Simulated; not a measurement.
A set of 12 reactions (group exchange), with CCSD(T)/CBS values in kJ/mol:

```csv
reaction,ΔE
`B[Se][CH2][AlH][SH]` + CH₄ → `C[CH2][AlH][SH]` + `B[SeH]`,40.4
`ClC[SiH2]Br` + `O[SiH2]O` → `O[SiH](O)CCl` + `[SiH3]Br`,-7.0
`N=[CH][GeH2][CH2]Cl` + CH₃NH₂ → `Cl[CH2][GeH3]` + `CNC=N`,-30.0
`[SH][Au]` + `[AuH]` → `[Au][Au]` + H₂S,-43.3
`[NH2][Zn][AlH][F]` + `CC` → `C[CH2][Zn][NH2]` + `[F][AlH2]`,66.3
`[CH3][Zn][F]` + `C=C=NCS` → `[F][Zn][CH2]S` + `C=C=NC`,14.9
`[Cl][SnH]([Cl])[SeH]` + SiH₄ → `[SiH3][SeH]` + `[Cl][SnH2][Cl]`,25.2
`C[C](=N)[GeH2][OH]` + `BC(=C)Br` → `[BH2][GeH2][C](C)=N` + `C=C(O)Br`,135.2
`C[SiH](F)O[SiH2]O` + `OB([SiH3])Cl` → `C[SiH2]B(O)Cl` + `O[SiH2]O[SiH2]F`,21.5
`C[Si]SC` + `CCC(C)CC` → `CCC(CC)CC` + `C[Si]S`,-6.4
`O[SiH2][CH2][SnH3]` + `CC(F)Cl` → `C[C](F)(Cl)[SnH3]` + `C[SiH2]O`,30.1
`[CH3][Ga]([CH3])[CH]=O` + `BNC` → `BNCC` + `[CH3][GaH][CH]=O`,31.1
```

Calculated with an electronic-structure code (gas phase, PBE0-D4/def2-TZVP geometries, no zero-point term in ΔE). CCSD(T)/CBS adds triple-zeta CCSD(T) − MP2 to the extrapolated MP2 energy (def2 sets, frozen cores). This one scheme is used for every species. DFT in def2-TZVPP. B3LYP here is the variant with VWN-RPA as its local correlation; programs differ in this. def2 core potentials past Kr. For Au, Br, Ga, Ge, Se, Sn outer-core shells are correlated without core-valence functions, which leaves a few kJ/mol of doubt a bond. Scalar relativity is left out up to krypton. One conformer a species, not always the lowest.

(1) Give the mean, mean absolute and largest difference (level minus CCSD(T)/CBS, kJ/mol) for: PBE-D4, r2SCAN-D4, PBE0-D4, B3LYP-D4, ωB97X-V, B2PLYP, r2SCAN, SCS-MP2/def2-TZVPP, CCSD/def2-TZVPP, CCSD(T)/def2-TZVPP, MP2/def2-QZVPP, SCS-MP2/def2-QZVPP, HF/CBS(def2), CCSD/CBS(def2). (An estimate is asked.)

The largest T1 diagnostic in the set is 0.027, for `[AuH]` (customary mark 0.02).

CCSD(T)/CBS is a level of theory with its own doubt, and the functionals carry their triple-zeta basis error, so these figures describe this set and don't rank the functionals.

## Answers

(1) The program gave:
```csv
level,mean,mean absolute,largest
PBE-D4,-2.0,6.3,-22.2
r2SCAN-D4,-2.0,5.5,-17.8
PBE0-D4,-2.8,5.1,-15.3
B3LYP-D4,-2.2,4.5,-11.4
ωB97X-V,-3.7,4.4,-10.7
B2PLYP,-2.4,3.7,-12.0
r2SCAN,-2.2,5.6,-18.2
SCS-MP2/def2-TZVPP,-1.7,4.0,-17.2
CCSD/def2-TZVPP,-1.9,2.9,-7.6
CCSD(T)/def2-TZVPP,-0.9,1.6,-5.0
MP2/def2-QZVPP,-0.6,4.6,-13.9
SCS-MP2/def2-QZVPP,-1.2,3.7,-16.0
HF/CBS(def2),-6.1,12.6,-41.8
CCSD/CBS(def2),-1.0,1.8,-6.2
```

Wall times of runs on species here (2 to 23 atoms): PBE-D4/def2-TZVPP single point (48 runs), 0.2 to 9.5 s each on 2 to 4 threads, plus one NVIDIA H100 GPU for 4 of the runs; r2SCAN-D4/def2-TZVPP single point (48 runs), 0.45 to 14 s each on 2 to 4 threads, plus one NVIDIA H100 GPU for 4 of the runs; MP2/def2-QZVPP single point (32 runs), 3.4 to 55 s each on 2 to 4 threads, plus one NVIDIA H100 GPU for 5 of the runs; PBE0-D4/def2-TZVP vibrational analysis (33 runs), 1.7 s to 6.4 min each on 2 to 4 threads. They ran on various AMD EPYC, Arm Neoverse and Intel Xeon processors (where recorded). Some hosts and some GPUs were shared, and the program was a development build.
